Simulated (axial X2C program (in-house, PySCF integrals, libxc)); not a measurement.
# LvCl⁻: from Re and ωe to a spectrum

A bond curve at the CCSD(T) level, 2c, was computed with an axial X2C code built on PySCF integrals (basis Lv dyall-acv3z [15s17p12d9f1g], Cl dyall-av3z [9s8p3d2f] (cores contracted in-house)) for the state Ω = 0 (closed shell). Its fit gives Re = 2.9740 Å, ωe = 163.7 cm⁻¹, ωexe = 1.01 cm⁻¹ and αe = 4.273e-04 cm⁻¹; the masses are 293.0000 and 34.9689 u. Two-component means X2C with spin–orbit coupling and atomic mean-field Coulomb and Gaunt terms.

Correlated methods: 14 electrons correlated (number of frozen shells: Lv 6 s, 5 p, 4 d, 2 f; Cl 2 s, 1 p), 276 virtual spin orbitals or spinors in MP2, 90 natural virtuals in coupled cluster.

Task: Find the reduced mass, Be and the force constant.

Result: From the CCSD(T) values: μ = 31.2404 u. Be = 16.8576/(μ Re²) = 0.06101 cm⁻¹. k = 5.8918×10⁻⁷ μ ωe² = 0.493 mdyn/Å.

Task: Estimate the centrifugal constant by the Kratzer relation.

Result: D = 4Be³/ωe² = 3.39e-08 cm⁻¹.

Task: A Morse curve ties αe to the other constants (Pekeris). How well does that hold?

Result: αe(Morse) = 6Be²/ωe × (√(ωexe/Be) − 1) = 4.187e-04 cm⁻¹; the CCSD(T) curve gives 4.273e-04 cm⁻¹, a ratio of 0.98.

Task: Give B0, the J = 1←0 line in GHz and the most populated J at 300 K (kT = 208.5 cm⁻¹).

Result: B0 = Be − αe/2 = 0.0608 cm⁻¹; 2B0 = 3.645 GHz; J(max) ≈ √(kT/2B0) − 1/2 = 40.9, so J = 41.

Task: Estimate De from a Morse curve and compare with the computed well depth of 0.703 eV to Lv + Cl-.

Result: De(Morse) = ωe²/(4ωexe) = 0.822 eV against 0.703 eV computed, a ratio of 1.17. The extrapolation overshoots: the well softens faster than a Morse curve, or the lowest atomic limit lies below the one to which the curve heads.

The state is a single determinant with fixed occupations, the lowest that a limited PBE0 search found. Dissociation energies refer to the lowest single-determinant-based atoms at the same level and basis. Coupled cluster ran in a truncated set of natural virtual spinors; the MP2 energy of the rest was added. (T) has no such correction and the atoms are truncated less, which lowers De at CCSD(T) by a hundredth of an eV or more. PBE0 can misorder states that lie within some tenths of an eV, so this need not be the ground state of the molecule. The nearest other 2c determinant of the search, Ω = 2, lies 0.15 eV up at the distance of the search. With the outer-core shells frozen, correlated bond lengths of heavy atoms tend to come out a few hundredths of an ångström too long.

Cost: the calculation behind this (2 atoms in its input) needed 51 s of wall time on one thread of Arm Neoverse V2. The host was shared, so the time is rough.
